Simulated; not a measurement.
A geometry optimisation was started from the structure below. [Si(OH)4]+ (intended: bonds 4 H–O, 4 O–Si), torsions set: O1-Si2-O3-H7 = 90 deg, O1-Si2-O4-H8 = 120 deg.

```xyz
9

O      0.6822     1.2613    -0.8155
Si    -0.0251     0.0686     0.0312
O     -1.0631     0.7803     1.0586
O     -0.6995    -0.9350    -1.0540
O      0.9800    -0.8322     0.9356
H      0.9624     2.0437    -0.3501
H     -1.9584     0.9287     0.7690
H     -0.4115    -1.8427    -1.0730
H      1.5332    -1.4725     0.4982
```
Charge +1, spin multiplicity 2.

Task: Describe the outcome of relaxing it with PBE0/def2-TZVP, unrestricted.

Result: After 22 energy evaluations the energy has fallen by 15.5 kcal/mol and the intended bonds are there. The end point (C2): minimum. The set torsions now read 82, 102°.

Final geometry:
```xyz
9

O      0.3370     1.3635    -0.7194
Si     0.0381    -0.1318    -0.0182
O     -0.9490     0.7569     1.0078
O     -0.8607    -1.0390    -0.9442
O      1.3427    -0.6293     0.7162
H      0.9957     1.9574    -0.3149
H     -1.8481     0.9958     0.7167
H     -0.6011    -1.7721    -1.5075
H      1.5456    -1.5012     1.0635
```

At the end point <S²> = 0.76. Bonds are judged by distance (1.2 times the sum of covalent radii, 1.32 for bridging hydrogen, 1.5 where pieces are held stiffly; atoms across a flat four-ring of two O, N, S or halogen bridges, and doubly bridged s-block atoms, are not joined).
